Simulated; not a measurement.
Input (CCSDT/cc-pV(D+d)Z):
A basis named .json is the Basis Set Exchange file of that set.

Input:
```yaml
crystal:
  periodic: [false, false, false]
  atoms:
    - {symbol: S, position_ang: [0.06884914, -0.00016779, 0.00091141]}
    - {symbol: H, position_ang: [-1.27690035, 0.00311193, -0.01690334]}
    - {symbol: H, position_ang: [0.04728824, 1.48098897, 0.01190052]}
    - {symbol: H, position_ang: [0.04036881, -1.48120260, -0.01074014]}
    - {symbol: H, position_ang: [0.02419628, -0.01138032, 1.48155026]}
    - {symbol: H, position_ang: [0.06346077, 0.01116670, -1.48038987]}
basis:
  gaussian:
    orbitals: cc-pV_D+d_Z.json
magnetization: {spin_polarized: true, initial_magnetization: 1}
correlation: {method: ccsdt, electrons: outside_noble_gas}
```

Output:

```
Functional definition: HF
integrals: 0.03 GiB planned
936 factors; integrals over basis functions are off by at most 1.7e-7 eV
mean field: 0.14 GiB planned
mean field evaluation 1: about -10888.2560 eV, gradient 1.0e1 eV
mean field evaluation 2: about -10888.2908 eV, gradient 1.0e1 eV
mean field evaluation 4: about -10889.4316 eV, gradient 1.8e0 eV
mean field evaluation 8: about -10889.5127 eV, gradient 6.5e-3 eV
mean field evaluation 16: about -10889.3995 eV, gradient 1.8e0 eV
mean field evaluation 32: about -10886.3928 eV, gradient 2.2e-2 eV
mean field evaluation 64: about -10886.3693 eV, gradient 7.0e-1 eV
mean field -10889.51273618 eV, -400.1822118778 hartree, gradient 1.4e-6 eV, S^2 0.769485; 1 other end points of the search recorded, 0 dependent functions left out
determinant -10889.51273618 eV, -400.1822118778 hartree, with singles and doubles -10895.89006921 eV, -400.4165745439 hartree
determinant -10886.39281167 eV, -400.0675567666 hartree, with singles and doubles -10893.09708188 eV, -400.3139341528 hartree
5 core orbitals not correlated
reference -10889.51273618 eV, -400.1822118778 hartree; 6, 5 occupied and 37, 38 virtual orbitals, 936 factors
second order -5.37914445 eV of doubles, -0.00000000 eV of singles
coupled cluster: 0.27 GiB planned
cycle   1  -6.08256790 eV  change   -7.0e-1 eV  update   7.1e-2
cycle   2  -6.52469072 eV  change   -4.4e-1 eV  update   3.2e-2
cycle   3  -6.58419885 eV  change   -6.0e-2 eV  update   1.2e-2
cycle   4  -6.57887190 eV  change    5.3e-3 eV  update   5.3e-3
cycle   5  -6.58101867 eV  change   -2.1e-3 eV  update   2.2e-3
cycle   6  -6.58017985 eV  change    8.4e-4 eV  update   1.3e-3
cycle   7  -6.58014695 eV  change    3.3e-5 eV  update   6.9e-4
cycle   8  -6.58061032 eV  change   -4.6e-4 eV  update   3.1e-4
cycle   9  -6.58036160 eV  change    2.5e-4 eV  update   1.2e-4
cycle  10  -6.58035062 eV  change    1.1e-5 eV  update   4.5e-5
cycle  11  -6.58037545 eV  change   -2.5e-5 eV  update   1.7e-5
cycle  12  -6.58037638 eV  change   -9.3e-7 eV  update   6.2e-6
cycle  13  -6.58037761 eV  change   -1.2e-6 eV  update   2.3e-6
cycle  14  -6.58037511 eV  change    2.5e-6 eV  update   9.1e-7
cycle  15  -6.58037407 eV  change    1.0e-6 eV  update   3.4e-7
Total energy: -10896.09311025 eV, -400.4240361645 hartree
```
